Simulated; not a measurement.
# An elementary step

Start structure (GaSiH4ClO, closed shell), relaxed at PBE0-D4/def2-TZVP:

```
8
angstrom
Ga -1.3311 0.7387 -1.4538
Si 0.6040 0.1202 -0.3674
O -0.8786 -0.0556 0.2663
H 0.6808 -0.9371 2.0031
Cl -3.4137 1.0290 -1.7759
H 1.3755 -1.0650 -0.8187
H 1.5324 1.1500 0.1629
H 1.4307 -0.9801 1.9834
```

The step: GaSiH₂ClO ([Cl][Ga]1[O][SiH2]1) + H₂ → SiH₄O ([OH][SiH3]) + GaCl; bonds formed: Si2–H8, O3–H4; bonds broken: Ga1–Si2, Ga1–O3, H4–H8. Program: an electronic-structure code. Basis: def2-TZVPP and def2-QZVPP. Cores are frozen in the correlated methods. Filled d shells of the heavier atoms are correlated. The def2 sets are not built for correlating such inner shells, so the correlated values are less sure here. Extrapolation: Hartree–Fock as exp(−7.88 √X), correlation as X^−2.97. Energies below are by CCSD(T) at an estimated basis limit (MP2 extrapolated from triple and quadruple zeta, plus CCSD(T) − MP2 in triple zeta).

Problem. What are the electronic barrier and the energy of the step, from the start structure to the end structure? (An estimate is asked for; the value comes from the calculation.)

Solution. The calculation gives: Barrier 85.7 kJ/mol; step energy -165.4 kJ/mol (downhill); reverse barrier, their difference, 251.0 kJ/mol. Barrier and step energy count from the start structure, the reverse barrier from the end structure.

The saddle point: One imaginary mode of 1367i cm⁻¹.
```
   pair  start (Å)  saddle (Å)  end (Å)
 Si2–H8       2.72        1.73     1.48
  O3–H4       2.50        1.33     0.97
Ga1–Si2       2.30        2.50     3.93
 Ga1–O3       1.95        2.07     2.41
  H4–H8       0.75        1.00     2.95
```

Zero-point energy (harmonic, PBE0-D4): ZPE is 91.1 kJ/mol at the start and 93.8 kJ/mol at the saddle, so the barrier goes from 85.7 to 88.3 kJ/mol.

No T1 diagnostic of these runs exceeds 0.016.

Labels in which every atom is bracketed show which atoms are joined, not bond orders.

For scale, one of the runs: CCSD(T)/def2-TZVPP, 219 basis functions, launched by `dft run in.yaml --threads 4 --pin off --events-out ev --progress --plain --max-ram 9574MiB`. Time: 23 s of wall clock on 4 CPU threads of an Intel Xeon 6975P-C; the host was shared. Peak host memory: 3.4 GiB.
